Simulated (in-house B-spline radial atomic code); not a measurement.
Orbital energies and mean radii along the 16-electron series, configuration [Ne] 3s2 3p4. The effective charge is n√(-2ε), a non-relativistic measure. Computed with a radial B-spline atomic code at the basis-set limit: Dirac-Hartree-Fock, average of the configuration, finite nuclei.

| ion | Z | energy of 3s1/2 (Eh) | mean radius of 3s1/2 (bohr) | energy of 2p3/2 (Eh) | mean radius of 2p3/2 (bohr) | energy of 3p1/2 (Eh) | mean radius of 3p1/2 (bohr) | effective charge of 3s1/2 |
| --- | --- | --- | --- | --- | --- | --- | --- | --- |
| Fr71+ | 87 | -362.14 | 0.14954 | -776.25 | 0.058841 | -352.98 | 0.1398 | 80.738 |
| Ra72+ | 88 | -372.91 | 0.14718 | -796.57 | 0.058084 | -363.57 | 0.13752 | 81.93 |
| Ac73+ | 89 | -383.91 | 0.14486 | -817.16 | 0.057345 | -374.37 | 0.13529 | 83.128 |
| Th74+ | 90 | -395.11 | 0.14259 | -838.03 | 0.056622 | -385.4 | 0.1331 | 84.333 |
| Pa75+ | 91 | -406.56 | 0.14036 | -859.18 | 0.055916 | -396.65 | 0.13095 | 85.546 |
| U76+ | 92 | -418.22 | 0.13819 | -880.61 | 0.055225 | -408.13 | 0.12885 | 86.764 |
| Np77+ | 93 | -430.14 | 0.13604 | -902.31 | 0.054549 | -419.85 | 0.12679 | 87.991 |
| Pu78+ | 94 | -442.27 | 0.13395 | -924.3 | 0.053887 | -431.81 | 0.12476 | 89.224 |

Problem. How does the screening of 3s1/2 change?

Solution. Z less the effective charge goes from 6.26 at Z = 87 to 4.78 at Z = 94; as the effective charge is taken from the energy by the non-relativistic formula, relativistic binding enters this too.

Run times: 8 timed runs behind this needed 0.26 to 0.53 s of wall time each (median 0.42 s), on one thread (processor not recorded).
